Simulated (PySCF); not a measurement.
Members of one series of related molecules.

All values: PBE0/pcSseg-1 (PySCF) at GFN2-xTB geometries, gas phase, one conformer each.

(1) Rank by dipole moment, lowest first.
A. `[CH:1]#[C:2][P:3]([CH3:4])[C:5]([F:6])([F:7])[C:8]([F:9])([F:10])[F:11]` with C2–P3–C5–F6 -46°
B. `[CH3:1][CH2:2][P:3]([CH3:4])[C:5]([F:6])([F:7])[C:8]([F:9])([F:10])[F:11]` with C1–C2–P3–C4 79°, C2–P3–C5–F6 61°
C. `[CH:1]#[C:2][CH2:3][P:4]([CH3:5])[C:6]([F:7])([F:8])[C:9]([F:10])([F:11])[F:12]` with C2–C3–P4–C5 -71°, C3–P4–C6–F7 41°

Results:

(1) C (2.06 D), A (2.44 D), B (2.73 D).

All values together:

| SMILES | formula | μ (D) | HOMO (eV) | LUMO (eV) | lowest IAO charge (e) | highest IAO charge (e) | lowest Hirshfeld charge (e) | highest Hirshfeld charge (e) |
| --- | --- | --- | --- | --- | --- | --- | --- | --- |
| CP(C)C(F)(F)C(F)(F)F | C4H6F5P | 2.60 | -7.49 | 0.39 | -0.618 (C) | +0.785 (C) | -0.172 (C) | +0.236 (C) |
| C#CCP(C)C(F)(F)C(F)(F)F | C6H6F5P | 2.06 | -7.65 | 0.09 | -0.615 (C) | +0.785 (C) | -0.168 (C) | +0.237 (C) |
| CCP(C)C(F)(F)C(F)(F)F | C5H8F5P | 2.73 | -7.45 | 0.31 | -0.616 (C) | +0.785 (C) | -0.172 (C) | +0.236 (C) |
| C=CP(C)C(F)(F)C(F)(F)F | C5H6F5P | 2.59 | -7.30 | -0.60 | -0.615 (C) | +0.785 (C) | -0.165 (C) | +0.237 (C) |
| C#CP(C)C(F)(F)C(F)(F)F | C5H4F5P | 2.44 | -7.64 | -0.65 | -0.608 (C) | +0.786 (C) | -0.161 (C) | +0.236 (C) |

Conformers: `[CH3:1][P:2]([CH3:3])[C:4]([F:5])([F:6])[C:7]([F:8])([F:9])[F:10]` with C1–P2–C4–F5 -61°; `[CH:1]#[C:2][CH2:3][P:4]([CH3:5])[C:6]([F:7])([F:8])[C:9]([F:10])([F:11])[F:12]` with C2–C3–P4–C5 -71°, C3–P4–C6–F7 41°; `[CH3:1][CH2:2][P:3]([CH3:4])[C:5]([F:6])([F:7])[C:8]([F:9])([F:10])[F:11]` with C1–C2–P3–C4 79°, C2–P3–C5–F6 61°; `[CH2:1]=[CH:2][P:3]([CH3:4])[C:5]([F:6])([F:7])[C:8]([F:9])([F:10])[F:11]` with C1–C2–P3–C4 29°, C2–P3–C5–F6 -42°; `[CH:1]#[C:2][P:3]([CH3:4])[C:5]([F:6])([F:7])[C:8]([F:9])([F:10])[F:11]` with C2–P3–C5–F6 -46°.

Timing: 5 timed runs behind this (PBE0/pcSseg-1 NMR shielding; inputs of 15 to 19 atoms) took 67 s to 2.3 min of wall time each (median 1.9 min), on one thread (processor not recorded).
